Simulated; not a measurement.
Reactions of C$_{3}$H$_{6}$OZn, SMILES `[CH3][Zn][CH2]C=O`.

Isolated molecules relaxed with PBE0-D4/def2-TZVP; ΔE leaves out vibrations. CBS: MP2 limit from def2 TZ/QZ plus the TZ coupled-cluster correction, frozen cores. This one scheme is used for every species. Functionals use def2-TZVPP. B3LYP here is the variant with VWN-RPA as its local correlation; programs differ in this. Elements past krypton have def2 core potentials. For In outer-core shells are correlated without core-valence functions, which leaves a few kJ/mol of doubt a bond. Scalar relativity is left out up to krypton. One conformer a species, not always the lowest.

```json
{"reaction": "`[CH3][Zn][CH2]C=O` + `N[SiH2]N` → `CN[SiH2]N` + `O=C[CH2][ZnH]`", "MP2/CBS(def2) (kJ/mol)": "84", "PBE-D4 (kJ/mol)": "70", "CCSD/CBS(def2) (kJ/mol)": "74", "B3LYP-D4 (kJ/mol)": "67", "CCSD(T)/CBS(def2) (kJ/mol)": "76"}
{"reaction": "`[CH3][Zn][CH2]C=O` + H–F → `[CH3][Zn][CH2]F` + `C=O`", "MP2/CBS(def2) (kJ/mol)": "148", "PBE-D4 (kJ/mol)": "129", "CCSD/CBS(def2) (kJ/mol)": "130", "B3LYP-D4 (kJ/mol)": "121", "CCSD(T)/CBS(def2) (kJ/mol)": "134"}
{"reaction": "`[CH3][Zn][CH2]C=O` + HCl → `O=CCCl` + `[CH3][ZnH]`", "MP2/CBS(def2) (kJ/mol)": "90", "PBE-D4 (kJ/mol)": "80", "CCSD/CBS(def2) (kJ/mol)": "81", "B3LYP-D4 (kJ/mol)": "78", "CCSD(T)/CBS(def2) (kJ/mol)": "82"}
{"reaction": "`[CH3][Zn][CH2]C=O` + `[SiH3]N[SiH3]` → `[CH3][Zn][N]([SiH3])[SiH3]` + `CC=O`", "MP2/CBS(def2) (kJ/mol)": "-50", "PBE-D4 (kJ/mol)": "-38", "CCSD/CBS(def2) (kJ/mol)": "-51", "B3LYP-D4 (kJ/mol)": "-44", "CCSD(T)/CBS(def2) (kJ/mol)": "-51"}
{"reaction": "`[CH3][Zn][CH2]C=O` + `[OH][In]([OH])[OH]` → `C[O][In]([OH])[OH]` + `O=C[CH2][ZnH]`", "MP2/CBS(def2) (kJ/mol)": "110", "PBE-D4 (kJ/mol)": "93", "CCSD/CBS(def2) (kJ/mol)": "97", "B3LYP-D4 (kJ/mol)": "87", "CCSD(T)/CBS(def2) (kJ/mol)": "99"}
{"reaction": "`[CH3][Zn][CH2]C=O` + `F[Si](F)(F)S` → `[CH3][Zn][S][Si](F)(F)F` + `CC=O`", "MP2/CBS(def2) (kJ/mol)": "-125", "PBE-D4 (kJ/mol)": "-114", "CCSD/CBS(def2) (kJ/mol)": "-128", "B3LYP-D4 (kJ/mol)": "-120", "CCSD(T)/CBS(def2) (kJ/mol)": "-125"}
```

Largest T1 diagnostic: 0.017, for `[OH][In]([OH])[OH]`.

Wall-clock times of runs on species here (2 to 14 atoms): PBE-D4/def2-TZVPP single point (17 runs), 0.2 to 3.6 s each on 2 to 4 threads, plus one NVIDIA H100 GPU for 3 of the runs; PBE0-D4/def2-TZVP vibrational analysis (13 runs), 1.2 s to 4.6 min each on 2 to 4 threads, plus one NVIDIA H100 GPU for 2 of the runs. They ran on various AMD EPYC, Arm Neoverse and Intel Xeon processors (where recorded). Some hosts and some GPUs were shared, and the program was a development build.
